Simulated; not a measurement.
Values are calculated unless marked as measured or tabulated.
The bohrium ion Bh3+, configuration [Rn] 5f14 6d3 7p1 (not the ground configuration). Code: a radial shooting solver on a logarithmic mesh with Libxc functionals. Model: Dirac Kohn-Sham, PBE, spin-unpolarised, spherical densities, point nucleus; open shells fill j = l - 1/2 first.

Normalised radial functions P(r) = r R(r) (large component), r in bohr:

r	5f5/2	6d3/2	7p1/2
0.002281	0.0000	0.0004	0.0231
0.003141	0.0000	0.0007	0.0301
0.004326	0.0000	0.0015	0.0392
0.005909	0.0001	0.0030	0.0505
0.008138	0.0003	0.0061	0.0642
0.01121	0.0007	0.0125	0.0783
0.01543	0.0022	0.0249	0.0878
0.02108	0.0061	0.0469	0.0844
0.02904	0.0168	0.0840	0.0563
0.03999	0.0439	0.1358	-0.0038
0.05463	0.1034	0.1851	-0.0786
0.07523	0.2227	0.1924	-0.1204
0.1036	0.4116	0.0981	-0.0601
0.1415	0.6104	-0.0961	0.0856
0.1949	0.6659	-0.2620	0.1635
0.2684	0.3638	-0.1703	0.0106
0.3667	-0.2870	0.1724	-0.2097
0.505	-0.9718	0.4039	-0.1420
0.6954	-1.2192	0.1539	0.2093
0.9501	-0.9806	-0.3882	0.3601
1.308	-0.5541	-0.7911	0.0533
1.802	-0.2218	-0.8012	-0.4537
2.462	-0.0616	-0.5343	-0.7088
3.39	-0.0097	-0.2270	-0.5598
4.668	-0.0007	-0.0550	-0.2407
6.378	0.0000	-0.0065	-0.0519
8.783	0.0000	-0.0003	-0.0042

5f5/2: eigenvalue -69.016 eV, 1 radial node at r = 0.324 bohr, <r> = 0.820 bohr, 90 % of the charge inside 1.26 bohr. 6d3/2: eigenvalue -33.909 eV, 3 radial nodes at r = 0.123, 0.318, 0.765 bohr, <r> = 1.82 bohr, 90 % of the charge inside 2.69 bohr. 7p1/2: eigenvalue -25.056 eV, 5 radial nodes at r = 0.0393, 0.119, 0.272, 0.580, 1.35 bohr, <r> = 2.81 bohr, 90 % of the charge inside 4.00 bohr.

The run behind this took 0.32 s (wall time) on one thread (processor not recorded).
